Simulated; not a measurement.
Geometry (Å), basis def2-TZVPD:
```xyz
2

Cd     0.00000     0.00000    -1.36031
I      0.00000     0.00000     1.23198
```

Output of a run of the program:

```
WARN dft: RAYON_NUM_THREADS=1 ignored (pool sized by the plan → 1); use --threads N
Functional definition: BHLYP
integrals: 0.03 GiB planned
960 factors; their error is unknown
mean field: 0.42 GiB planned
mean field evaluation 1: about -12652.2580 eV, gradient 1.4e1 eV
mean field evaluation 2: about -12652.9002 eV, gradient 1.2e1 eV
mean field evaluation 4: about -12653.3642 eV, gradient 6.2e-1 eV
mean field evaluation 8: about -12654.0119 eV, gradient 1.8e-1 eV
mean field evaluation 16: about -12654.0121 eV, gradient 2.6e-5 eV
mean field -12654.01209753 eV, -465.0263673869 hartree, gradient 2.6e-5 eV, S^2 2.005786; 1 other end points of the search recorded, 0 dependent functions left out
reference -12654.01222860 eV, -465.0263722036 hartree; 23, 21 occupied and 76, 78 virtual orbitals, 960 factors
Total energy: -12654.01222860 eV, -465.0263722036 hartree
```

Q: Write an input that produces this run.

A: Several could match; the one computed here: 
Input:
```yaml
crystal:
  periodic: [false, false, false]
  atoms:
    - {symbol: Cd, position_ang: [-0.00000000, -0.00000000, -1.36031263]}
    - {symbol: I, position_ang: [0.00000000, 0.00000000, 1.23198125]}
basis:
  gaussian:
    orbitals: def2-TZVPD
hamiltonian:
  xc: {name: BHLYP}
total_charge: 1
magnetization: {spin_polarized: true, initial_magnetization: 2}
```
